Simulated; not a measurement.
Nd2+, configuration [Kr] 4d10 4f4 5s2 5p5.5 5f0.5 (fractional occupations, a model configuration).

Calculated with a radial shooting solver on a logarithmic mesh with Libxc functionals: scalar-relativistic Kohn-Sham, LDA (Slater exchange, VWN5 correlation), spin-polarised, spherical densities, finite nucleus; open shells are filled with parallel spins first (spin-orbit coupling, left out, can overturn this in heavy ions); Fermi nuclear charge, rms radius 4.9123 fm.

Energy parts (hartree):
| part | energy |
|---|---|
| total | -9615.4993 |
| kinetic | 10230.3128 |
| electron-nucleus | -23324.3816 |
| Hartree | 3693.4629 |
| exchange-correlation | -214.8935 |

Orbitals (lengths in bohr, moments of r in powers of bohr; r(max) is where P^2 peaks; r(90%) holds 90 % of the orbital's charge):
orbital  occ.  eigenvalue (hartree)   <1/r>  r(90%)      <r>   r(max)
1s up       1             -1593.870   65.98  0.0427  0.02365  0.01511
1s down     1             -1593.868   65.98  0.0427  0.02365  0.01511
2s up       1             -258.3562   15.24   0.156   0.1011  0.08558
2s down     1             -258.3543   15.25   0.156   0.1011  0.08557
2p up       3             -231.1547   14.38   0.145  0.08882  0.06893
2p down     3             -231.1529   14.38   0.145  0.08882  0.06893
3s up       1             -56.52106   5.553   0.391   0.2667   0.2440
3s down     1             -56.47818   5.556   0.391   0.2666   0.2440
3p up       3             -47.93882   5.250   0.396   0.2648   0.2389
3p down     3             -47.89622   5.253   0.396   0.2647   0.2389
3d up       5             -35.99156   4.985   0.378   0.2419   0.1960
3d down     5             -35.95788   4.988   0.377   0.2417   0.1959
4s up       1             -11.75632   2.328   0.874   0.6079   0.5653
4s down     1             -11.64748   2.328   0.874   0.6077   0.5651
4p up       3              -8.94426   2.144   0.937   0.6439   0.5901
4p down     3              -8.83497   2.144   0.937   0.6437   0.5898
4d up       5              -4.94448   1.872    1.07   0.7080   0.6189
4d down     5              -4.83496   1.872    1.07   0.7081   0.6185
4f up       4              -0.72454   1.281    1.81    1.042   0.6628
4f down     0              -0.62555   1.256    1.91    1.081   0.6641
5s up       1              -2.14067  0.9108    2.09    1.455    1.312
5s down     1              -2.06134  0.9011    2.11    1.468    1.319
5p up       3              -1.44657  0.7768    2.45    1.682    1.482
5p down   2.5              -1.38113  0.7642    2.49    1.706    1.496
5d up       0              -0.61705  0.5253    3.70    2.442    2.017
5d down     0              -0.57950  0.5090    3.80    2.510    2.068
5f up     0.5              -0.20771  0.1953    9.10    6.254    5.677
5f down     0              -0.19376  0.1896    9.52    6.521    5.891
6s up       0              -0.57369  0.3614    5.07    3.542    3.202
6s down     0              -0.55026  0.3575    5.13    3.583    3.240
6p up       0              -0.42558  0.2941    6.20    4.325    3.916
6p down     0              -0.40472  0.2904    6.31    4.391    3.973
6f up       0              -0.11616  0.1290    15.7    10.85    11.35
6f down     0              -0.11067  0.1247    16.4    11.32    11.85

The highest occupied level is 5f up at -5.652 eV. The configuration is held as typed, so some empty levels lie below it. The electron density at the nucleus is 4.704e+05 e/bohr^3 (large components only). Spin moment in Bohr magnetons: 5. The spin density at the nucleus is -1.040 e/bohr^3 (1s -0.152, 2s -0.395, 3s -5.530, 4s -0.480, 5s 5.517). Summed over all electrons, <r^2> = 61.19 bohr^2, which gives a Langevin (diamagnetic) susceptibility term of -48.5 x 10^-6 cm^3/mol. The density falls to 0.001 e/bohr^3 at r = 3.62 bohr.

Timing: the run behind this took 0.27 s of wall time on one thread (processor not recorded).
